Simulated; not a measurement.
Reactions of `C[SiH](O)F`.

Program: an electronic-structure code. Geometries: PBE0-D4/def2-TZVP. ΔE: electronic, gas phase. CCSD(T)/CBS adds triple-zeta CCSD(T) − MP2 to the extrapolated MP2 energy (def2 sets, frozen cores). This one scheme is used for every species, atoms too. Double bonds are as drawn, so ΔE can hold a change between cis and trans. DFT in def2-TZVPP. No spin–orbit coupling; open shells (•) take unrestricted orbitals. Spin–orbit coupling would lower the free atoms: a little for Cl. One conformer a species, not always the lowest.

```json
{"reaction": "`C[SiH](O)F` + `N[SiH](O)O` → `C[SiH](F)N[SiH](O)O` + H₂O", "CCSD(T)/CBS(def2) (kcal/mol)": "7.0"}
{"reaction": "`C[SiH](O)F` + `C[SiH](O)O` → `C[Si@H](O)O[Si@@H](O)F` + CH₄", "CCSD(T)/CBS(def2) (kcal/mol)": "?"}
{"reaction": "`C[SiH](O)F` + `CCO` → `CCO[SiH](C)F` + H₂O", "CCSD(T)/CBS(def2) (kcal/mol)": "-1.3"}
{"reaction": "`C[SiH](O)F` + `[SiH3]`• → `C[Si](O)F`• + SiH₄", "CCSD(T)/CBS(def2) (kcal/mol)": "4.1"}
{"reaction": "`C[SiH](O)F` + `O/C=C\\F` → `CO/C=C/F` + `O[SiH2]F`", "CCSD(T)/CBS(def2) (kcal/mol)": "25.9"}
{"reaction": "`C[SiH](O)F` + H₂O → `O[SiH](O)F` + CH₄", "CCSD(T)/CBS(def2) (kcal/mol)": "-27.7"}
{"reaction": "`C[SiH](O)F` + `[OH][Al]([SH])[SH]` → `C[O][Al]([SH])[SH]` + `O[SiH2]F`", "CCSD(T)/CBS(def2) (kcal/mol)": "?"}
{"reaction": "`C[SiH](O)F` + H₂ → `O[SiH2]F` + CH₄", "CCSD(T)/CBS(def2) (kcal/mol)": "-3.6"}
{"reaction": "`C[SiH](O)F` + Cl• → `C[SiH]([O])F`• + HCl", "CCSD(T)/CBS(def2) (kcal/mol)": "20.4"}
{"reaction": "`C[SiH](O)F` + H₂O → `C[SiH](O)O` + H–F", "CCSD(T)/CBS(def2) (kcal/mol)": "?"}
```

Q: Fill in the missing values. (Estimate.)

A: the program gave: `C[SiH](O)F` + `C[SiH](O)O` → `C[Si@H](O)O[Si@@H](O)F` + CH₄: -34.1 kcal/mol; `C[SiH](O)F` + `[OH][Al]([SH])[SH]` → `C[O][Al]([SH])[SH]` + `O[SiH2]F`: +26.8 kcal/mol; `C[SiH](O)F` + H₂O → `C[SiH](O)O` + H–F: +10.6 kcal/mol.

Largest T1 diagnostic: 0.017, for `C[SiH]([O])F`•.

Wall times of runs on species here (2 to 15 atoms): PBE0-D4/def2-TZVPP single point (22 runs), 0.05 to 12 s each on 2 to 4 threads, plus one NVIDIA H100 GPU for 3 of the runs; PBE0-D4/def2-TZVP vibrational analysis (17 runs), 0.15 s to 2 min each on 2 to 4 threads. They ran on various AMD EPYC and Arm Neoverse processors (where recorded). Some hosts and some GPUs were shared, so the times are rough. The program was a development build.
